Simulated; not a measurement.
Input (PBE0/def2-SVP):

Input:
```yaml
crystal:
  periodic: [false, false, false]
  atoms:
    - {symbol: Si, position_ang: [-0.01469801, -0.50408292, -0.01115471]}
    - {symbol: O, position_ang: [-0.14847962, 1.01906834, 0.01640263]}
    - {symbol: H, position_ang: [1.39360918, -1.09538579, 0.02494486]}
basis:
  gaussian:
    orbitals: def2-SVP
hamiltonian:
  xc: {name: PBE0}
magnetization: {spin_polarized: true, initial_magnetization: 1}
```

End of the output:

```
integrals: 0.01 GiB planned
347 factors; integrals over basis functions are off by at most 9.9e-4 eV
mean field: 0.10 GiB planned
mean field evaluation 1: about -9922.0610 eV, gradient 4.2e1 eV
mean field evaluation 2: about -9840.3578 eV, gradient 1.2e2 eV
mean field evaluation 4: about -9929.3719 eV, gradient 3.1e0 eV
mean field evaluation 8: about -9929.4420 eV, gradient 8.6e-2 eV
mean field evaluation 16: about -9929.4421 eV, gradient 1.0e-3 eV
mean field -9929.44207523 eV, -364.9002658472 hartree, gradient 8.4e-5 eV, S^2 0.756868; 0 other end points of the search recorded, 0 dependent functions left out
reference -9929.44209302 eV, -364.9002665010 hartree; 12, 11 occupied and 25, 26 virtual orbitals, 347 factors
Total energy: -9929.44209302 eV, -364.9002665010 hartree
```
